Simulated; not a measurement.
Reactions of C$_{3}$H$_{9}$InO$_{3}$, SMILES `C[O][In]([O]C)[O]C`.

Isolated molecules relaxed with PBE0-D4/def2-TZVP; ΔE leaves out vibrations. CBS: MP2 limit from def2 TZ/QZ plus the TZ coupled-cluster correction, frozen cores. This one scheme is used for every species, atoms too. Functionals use def2-TZVPP. Open shells (•) are unrestricted, without spin–orbit coupling. Spin–orbit coupling would lower the free atoms: a little for C, O; strongly for In. def2 core potentials past Kr. Bonds to In are less sure, by a few kJ/mol each and by 10 to 20 or more in all where they break to atoms, as the def2 sets lack core-valence functions. One conformer a species, not always the lowest.

```tsv
reaction	CCSD(T)/CBS(def2) (kJ/mol)
`C[O][In]([O]C)[O]C` + CH₄ → `C[O][In]([CH3])[O]C` + CH₃OH	?
`C[O][In]([O]C)[O]C` → `C[O][In][O]C`• + `C[O]`•	319
`C[O][In]([O]C)[O]C` → `C[O][InH][O]C` + `C=O`	?
`C[O][In]([O]C)[O]C` → 3 C• + 9 H• + In• + 3 O•	5832
`C[O][In]([O]C)[O]C` + H₂ → `C[O][InH][O]C` + CH₃OH	-10
`C[O][In]([O]C)[O]C` + H₂S → `C[O][In]([SH])[O]C` + CH₃OH	-75
```

Problem. Fill in the missing values. (Best estimate.)

Solution. The program gave: `C[O][In]([O]C)[O]C` + CH₄ → `C[O][In]([CH3])[O]C` + CH₃OH: +25.8 kJ/mol; `C[O][In]([O]C)[O]C` → `C[O][InH][O]C` + `C=O`: +115.5 kJ/mol.

Largest T1 diagnostic: 0.022, for `C[O][In][O]C`•.

Wall times of runs on species here: PBE0-D4/def2-TZVP vibrational analysis (11 runs), 0.15 s to 5.5 min each. They ran on 2 to 4 threads of AMD EPYC 7R13 or Arm Neoverse V1 (where recorded), plus one NVIDIA H100 GPU for 4 of the runs. Some shared hosts and GPUs; development build.
